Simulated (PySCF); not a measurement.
# One change at a time: excitation energies

Method: TDDFT CAM-B3LYP/def2-SVPD, vertical, gas phase, core orbitals frozen in the response in PySCF 2.14.0, density-fitted response routines. Geometries: GFN2-xTB; one conformer of each isolated species. Triplets are in the Tamm–Dancoff approximation.

Parent: `F[C@@H]1C[C@H](O[SiH3])O1`, with lowest singlet excitation energy 7.50 eV, mean static polarisability 66.1 au, S1–T1 gap 0.32 eV, lowest triplet energy 7.18 eV. Its spectrum: 165 nm (f 0.000); 153 nm (f 0.025); 149 nm (f 0.008); 146 nm (f 0.053); 144 nm (f 0.009).

Shifts from the parent:

```csv
change,SMILES,Δ S1 (eV),Δ α (au),Δ S1−T1 (eV),Δ T1 (eV)
O inserted into a C-C bond,F[C@@H]1CO[C@H](O[SiH3])O1,+0.28,+3.7,+0.10,+0.18
SiH2 inserted into a F-C bond,F[SiH2][C@@H]1C[C@@H](O[SiH3])O1,-1.00,+23.2,+0.08,-1.07
CH2 inserted into a C-C bond,F[C@@H]1CC[C@H](O[SiH3])O1,+0.11,+11.3,+0.05,+0.06
SiH2 inserted into a C-C bond,F[C@@H]1C[SiH2][C@H](O[SiH3])O1,-0.29,+25.7,+0.13,-0.42
C replaced by Si,F[C@@H]1O[C@@H](O[SiH3])[SiH2]1,-1.45,+15.3,+0.36,-1.82
C-C bond made double,F[C@H]1C=C(O[SiH3])O1,-1.55,+1.3,+1.43,-2.98
CH2 inserted into a C-O bond,F[C@@H]1C[C@@H](CO[SiH3])O1,-0.15,+12.5,+0.02,-0.17
```

**Question.** Predict the same shifts for this change: Si replaced by C (`CO[C@@H]1C[C@@H](F)O1`).

**Answer.** Δ lowest singlet excitation energy +0.53 eV, Δ mean static polarisability -10.0 au, Δ S1–T1 gap -0.13 eV, Δ lowest triplet energy +0.66 eV. Spectrum: 154 nm (f 0.019); 147 nm (f 0.022); 145 nm (f 0.003); 143 nm (f 0.006); 141 nm (f 0.010). S1 falls most with C-C bond made double (-1.55 eV), and it rises most with Si replaced by C (+0.53 eV). S1 is simply the lowest singlet of each species and needn't be the same kind of state throughout. Over these 8 changes the shifts of S1 and of the HOMO–LUMO gap correlate with r = 0.98.

Lowest levels of each derivative:
- `CO[C@@H]1C[C@@H](F)O1`: 8.03 eV (f 0.019); 8.44 eV (f 0.022); 8.56 eV (f 0.003)
- `F[C@@H]1CO[C@H](O[SiH3])O1`: 7.77 eV (f 0.002); 8.17 eV (f 0.002); 8.31 eV (f 0.012)
- `F[SiH2][C@@H]1C[C@@H](O[SiH3])O1`: 6.50 eV (f 0.000); 7.25 eV (f 0.012); 7.51 eV (f 0.010)
- `F[C@@H]1CC[C@H](O[SiH3])O1`: 7.61 eV (f 0.006); 8.09 eV (f 0.013); 8.39 eV (f 0.060)
- `F[C@@H]1C[SiH2][C@H](O[SiH3])O1`: 7.21 eV (f 0.016); 7.35 eV (f 0.026); 7.62 eV (f 0.051)
- `F[C@@H]1O[C@@H](O[SiH3])[SiH2]1`: 6.05 eV (f 0.048); 6.67 eV (f 0.005); 6.82 eV (f 0.043)
- `F[C@H]1C=C(O[SiH3])O1`: 5.95 eV (f 0.004); 6.23 eV (f 0.200); 6.78 eV (f 0.038)
- `F[C@@H]1C[C@@H](CO[SiH3])O1`: 7.35 eV (f 0.000); 7.82 eV (f 0.013); 8.09 eV (f 0.027)

Without π bonds the low states are Rydberg-like; a valence basis with one diffuse set may place them up to an eV too high.

Cost: 9 timed runs behind this (TDDFT CAM-B3LYP/def2-SVPD; inputs of 12 to 17 atoms) needed 43 s to 1.7 min of wall time each (median 54 s), on one thread of Arm Neoverse V1 or Arm Neoverse V2. The hosts were shared with other jobs.
